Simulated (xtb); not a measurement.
xtb input (GFN2-xTB):

```bash
xtb mol.xyz --gfn 2 --sp --chrg -1 --uhf 0
```
mol.xyz:
```
4

Si    -0.78938602    -0.50066100    -0.22796937
F     -1.35647211     1.07059577    -0.03395861
Cl     1.42786254    -0.09936464     0.13243349
H     -1.01400973    -0.93690902     1.24582922
```

Output:

```
           -------------------------------------------------
          |                Calculation Setup                |
           -------------------------------------------------

           -------------------------------------------------
          |                 G F N 2 - x T B                 |
           -------------------------------------------------

        Reference                      10.1021/acs.jctc.8b01176
      * Hamiltonian:
        H0-scaling (s, p, d)           1.850000    2.230000    2.230000
        zeta-weighting                 0.500000
      * Dispersion:
        s8                             2.700000
        a1                             0.520000
        a2                             5.000000
        s9                             5.000000
      * Repulsion:
        kExp                           1.500000    1.000000
        rExp                           1.000000
      * Coulomb:
        alpha                          2.000000
        third order                    shell-resolved
        anisotropic                    true
        a3                             3.000000
        a5                             4.000000
        cn-shift                       1.200000
        cn-exp                         4.000000
        max-rad                        5.000000

          ...................................................
          :                      SETUP                      :
          :.................................................:
          :  # basis functions                  25          :
          :  # atomic orbitals                  23          :
          :  # shells                            9          :
          :  # electrons                        20          :
          :  max. iterations                   250          :
          :  Hamiltonian                  GFN2-xTB          :
          :  restarted?                      false          :
          :  GBSA solvation                  false          :
          :  PC potential                    false          :
          :  electronic temp.          300.0000000     K    :
          :  accuracy                    1.0000000          :
          :  -> integral cutoff          0.2500000E+02      :
          :  -> integral neglect         0.1000000E-07      :
          :  -> SCF convergence          0.1000000E-05 Eh   :
          :  -> wf. convergence          0.1000000E-03 e    :
          :  Broyden damping             0.4000000          :
          :  net charge                         -1          :
          :  unpaired electrons                  0          :
          ...................................................

 iter      E             dE          RMSdq      gap      omega  full diag
   1    -11.7827264 -0.117827E+02  0.162E+01    3.25       0.0  T
   2    -11.7919524 -0.922598E-02  0.100E+01    3.45       1.0  T
   3    -11.7940360 -0.208362E-02  0.297E+00    3.62       1.0  T
   4    -11.7940561 -0.201622E-04  0.805E-01    3.71       1.0  T
   5    -11.7946698 -0.613698E-03  0.434E-01    3.70       1.0  T
   6    -11.7946748 -0.494432E-05  0.226E-01    3.69       1.0  T
   7    -11.7946875 -0.126878E-04  0.663E-02    3.70       1.0  T
   8    -11.7946932 -0.578074E-05  0.378E-02    3.70       1.3  T
   9    -11.7946941 -0.872063E-06  0.236E-02    3.70       2.1  T
  10    -11.7946947 -0.596847E-06  0.996E-03    3.70       5.0  T
  11    -11.7946948 -0.872511E-07  0.228E-03    3.70      21.9  T
  12    -11.7946948  0.147891E-08  0.170E-03    3.70      29.3  T
  13    -11.7946948 -0.207123E-08  0.502E-04    3.70      99.6  T
  14    -11.7946948 -0.227834E-09  0.800E-05    3.70     624.9  T

   *** convergence criteria satisfied after 14 iterations ***

         #    Occupation            Energy/Eh            Energy/eV
      -------------------------------------------------------------
         1        2.0000           -0.8334059             -22.6781
       ...           ...                  ...                  ...
         4        2.0000           -0.2797501              -7.6124
         5        2.0000           -0.2770855              -7.5399
         6        2.0000           -0.2646554              -7.2016
         7        2.0000           -0.2200697              -5.9884
         8        2.0000           -0.2131208              -5.7993
         9        2.0000           -0.2094924              -5.7006
        10        2.0000           -0.1185109              -3.2248 (HOMO)
        11                          0.0174110               0.4738 (LUMO)
        12                          0.0337579               0.9186
        13                          0.1733389               4.7168
        14                          0.1982092               5.3935
        15                          0.2166397               5.8951
       ...                                ...                  ...
        23                          0.8942137              24.3328
      -------------------------------------------------------------
                  HL-Gap            0.1359219 Eh            3.6986 eV
             Fermi-level           -0.0505500 Eh           -1.3755 eV

 SCC (total)                   0 d,  0 h,  0 min,  0.005 sec
 SCC setup                      ...        0 min,  0.000 sec (  2.904%)
 Dispersion                     ...        0 min,  0.000 sec (  0.713%)
 classical contributions        ...        0 min,  0.000 sec (  0.432%)
 integral evaluation            ...        0 min,  0.001 sec ( 10.886%)
 iterations                     ...        0 min,  0.003 sec ( 59.899%)
 molecular gradient             ...        0 min,  0.001 sec ( 23.081%)
 printout                       ...        0 min,  0.000 sec (  1.830%)

         :::::::::::::::::::::::::::::::::::::::::::::::::::::
         ::                     SUMMARY                     ::
         :::::::::::::::::::::::::::::::::::::::::::::::::::::
         :: total energy             -11.783641645416 Eh    ::
         :: gradient norm              0.017243310955 Eh/a0 ::
         :: HOMO-LUMO gap              3.698623597307 eV    ::
         ::.................................................::
         :: SCC energy               -11.794694703428 Eh    ::
         :: -> isotropic ES            0.155149528831 Eh    ::
         :: -> anisotropic ES         -0.016414249462 Eh    ::
         :: -> anisotropic XC         -0.009834160755 Eh    ::
         :: -> dispersion             -0.002719439679 Eh    ::
         :: repulsion energy           0.011053058012 Eh    ::
         :: add. restraining           0.000000000000 Eh    ::
         :: total charge              -1.000000000000 e     ::
         :::::::::::::::::::::::::::::::::::::::::::::::::::::

           -------------------------------------------------
          |                Property Printout                |
           -------------------------------------------------

    * Orbital Energies and Occupations

         #    Occupation            Energy/Eh            Energy/eV
      -------------------------------------------------------------
         1        2.0000           -0.8334059             -22.6781
         2        2.0000           -0.5918587             -16.1053
         3        2.0000           -0.3936972             -10.7130
         4        2.0000           -0.2797501              -7.6124
         5        2.0000           -0.2770855              -7.5399
         6        2.0000           -0.2646554              -7.2016
         7        2.0000           -0.2200697              -5.9884
         8        2.0000           -0.2131208              -5.7993
         9        2.0000           -0.2094924              -5.7006
        10        2.0000           -0.1185109              -3.2248 (HOMO)
Note: The following floating-point exceptions are signalling: IEEE_UNDERFLOW_FLAG IEEE_DENORMAL
normal termination of xtb
        11                          0.0174110               0.4738 (LUMO)
        12                          0.0337579               0.9186
        13                          0.1733389               4.7168
        14                          0.1982092               5.3935
        15                          0.2166397               5.8951
        16                          0.2484532               6.7608
        17                          0.2722754               7.4090
        18                          0.2723986               7.4123
        19                          0.2770548               7.5390
        20                          0.2825117               7.6875
        21                          0.3680113              10.0141
       ...                                ...                  ...
        23                          0.8942137              24.3328
      -------------------------------------------------------------
                  HL-Gap            0.1359219 Eh            3.6986 eV
             Fermi-level           -0.0505500 Eh           -1.3755 eV

     #   Z          covCN         q      C6AA      α(0)
     1  14 Si       2.348     0.326   184.799    29.483
     2   9 F        0.703    -0.397    13.497     4.338
     3  17 Cl       0.768    -0.702   123.175    16.977
     4   1 H        0.877    -0.227    13.188     5.685

 Mol. C6AA /au·bohr⁶  :        986.276456
 Mol. C8AA /au·bohr⁸  :      44463.239623
 Mol. α(0) /au        :         56.483417

Wiberg/Mayer (AO) data.
largest (>0.10) Wiberg bond orders for each atom

 ---------------------------------------------------------------------------
     #   Z sym  total        # sym  WBO       # sym  WBO       # sym  WBO
 ---------------------------------------------------------------------------
     1  14 Si   2.368 --     2 F    0.959     4 H    0.899     3 Cl   0.510
     2   9 F    1.006 --     1 Si   0.959
     3  17 Cl   0.544 --     1 Si   0.510
     4   1 H    0.948 --     1 Si   0.899
 ---------------------------------------------------------------------------

Topologies differ in total number of bonds
Writing topology from bond orders to xtbtopo.mol

molecular dipole:
                 x           y           z       tot (Debye)
 q only:       -0.927      -0.578      -0.826
   full:       -0.486      -0.014       0.091       1.257
molecular quadrupole (traceless):
                xx          xy          yy          xz          yz          zz
 q only:       -6.169       3.155       2.466       1.044       1.748       3.704
  q+dip:       -7.299       1.678       1.768      -1.188      -0.169       5.530
   full:       -4.895       1.785       1.719      -1.258      -1.338       3.176

           -------------------------------------------------
          | TOTAL ENERGY              -11.783641645416 Eh   |
          | GRADIENT NORM               0.017243310955 Eh/α |
          | HOMO-LUMO GAP               3.698623597307 eV   |
           -------------------------------------------------

------------------------------------------------------------------------
------------------------------------------------------------------------
 total:
 SCF:
```
